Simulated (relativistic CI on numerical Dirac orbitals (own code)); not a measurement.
## Hs102+: computed level list

Method of calculation: Dirac-Coulomb-Breit CI, separate exchange-only KLI orbitals for each configuration, QED by a radiative potential, unscaled Slater integrals (own radial code, finite nucleus).

Configurations in the expansion (outside the closed core 1s2): 2s2 2p2, 2s 2p3, 2p4, 2s2 2p 3s, 2s2 2p 3p, 2s2 2p 3d, 2p3 3s, 2p3 3p, 2s 2p2 3s, 2p3 3d, 2s 2p2 3p, 2s2 2p 4s, 2s2 2p 4p, 2s 2p2 3d, 2s2 2p 4d, 2s2 3s2. Levels of other configurations are missing.

The lowest level is 2s2 2p2 3P_0, with 67 % of that term; Hund's rules for 2s2 2p2 give 3P with J = 0, in agreement.

| No. | Configuration | Term | J | E (eV) | % | Landé g | Lifetime (s) |
| --- | --- | --- | --- | --- | --- | --- | --- |
| 1 | 2s2 2p2 | 3P | 0 | 0.0 | 67 |  |  |
| 2 | 2s2 2p2 | 3P | 1 | 9162.9 | 100 | 1.432 | 2.51e-13 |
| 3 | 2s2 2p2 | 1D | 2 | 9173.8 | 66 | 1.076 | 8.19e-12 |
| 4 | 2s 2p3 | 3P° | 2 | 9726.0 | 50 | 1.415 | 9.66e-12 |
| 5 | 2s 2p3 | 1P° | 1 | 9883.1 | 33 | 1.092 | 1.25e-15 |
| 6 | 2s2 2p2 | 3P | 2 | 18446.0 | 66 | 1.251 | 7.65e-14 |
| 7 | 2s2 2p2 | 1S | 0 | 18560.0 | 66 |  | 7.41e-14 |
| 8 | 2s 2p3 | 5S° | 2 | 18867.2 | 51 | 1.505 | 4.95e-15 |
| 9 | 2s 2p3 | 3D° | 3 | 18906.3 | 100 | 1.237 | 5.25e-15 |
| 10 | 2s 2p3 | 3P° | 0 | 19053.1 | 100 |  | 1.63e-15 |
| 11 | 2s 2p3 | 1D° | 2 | 19086.7 | 74 | 0.992 | 8.34e-16 |
| 12 | 2s 2p3 | 3S° | 1 | 19088.5 | 53 | 1.272 | 8.34e-16 |
| 13 | 2s 2p3 | 3P° | 1 | 19094.4 | 64 | 1.211 | 1.54e-15 |
| 14 | 2p4 | 3P | 2 | 19682.8 | 66 | 1.254 | 8.50e-16 |
| 15 | 2p4 | 1S | 0 | 19798.5 | 66 |  | 8.18e-16 |
| 16 | 2s2 2p 3s | 3P° | 0 | 27367.9 | 100 |  | 5.41e-16 |
| 17 | 2s2 2p 3s | 3P° | 1 | 27369.9 | 67 | 1.244 | 4.70e-16 |
| 18 | 2s2 2p 3p | 3D | 1 | 27516.4 | 74 | 0.576 | 3.37e-14 |
| 19 | 2s2 2p 3p | 3P | 0 | 27630.3 | 66 |  | 1.57e-14 |
| 20 | 2s 2p2 3s | 5P | 1 | 27903.4 | 38 | 1.920 | 5.37e-16 |
| 21 | 2s 2p2 3s | 3P | 0 | 27989.4 | 66 |  | 5.61e-16 |
| 22 | 2s 2p2 3p | 3P° | 1 | 28073.0 | 33 | 1.253 | 3.04e-16 |
| 23 | 2s 2p2 3p | 3P° | 0 | 28080.7 | 55 |  | 2.79e-14 |
| 24 | 2s 2p3 | 3P° | 2 | 28268.6 | 50 | 1.401 | 1.65e-15 |
| 25 | 2s 2p3 | 1P° | 1 | 28425.2 | 34 | 1.102 | 6.95e-16 |
| 26 | 2p4 | 3P | 1 | 28921.6 | 100 | 1.432 | 5.52e-16 |
| 27 | 2p4 | 1D | 2 | 28932.6 | 67 | 1.072 | 5.58e-16 |
| 28 | 2s2 2p 3p | 3D | 2 | 30272.2 | 50 | 1.108 | 7.78e-15 |
| 29 | 2s2 2p 3p | 3P | 1 | 30275.4 | 50 | 1.488 | 8.55e-15 |
| 30 | 2s2 2p 3d | 3F° | 2 | 30371.0 | 75 | 0.707 | 7.63e-16 |

Energies count from the lowest computed level; ° marks odd parity; lifetimes are radiative, by E1, M1, E2, M2 decay to levels of this space only.

The mean weight of the leading LS term, summed over parents, in these 30 levels is 65 %, and that of the leading jj configuration (from the same eigenvectors) 100 %, so jj coupling describes them better and the LS labels are nominal.

At this charge energies of transitions that change n are usually good to better than 1 %, and those within a shell (Δn = 0) to a few per cent.

LS names give the leading component of a level, which can be under half, so a name can repeat, a term be missing and a line seem to break the LS rules.

The calculation behind this took 1.7 s of wall time on one thread (processor not recorded).
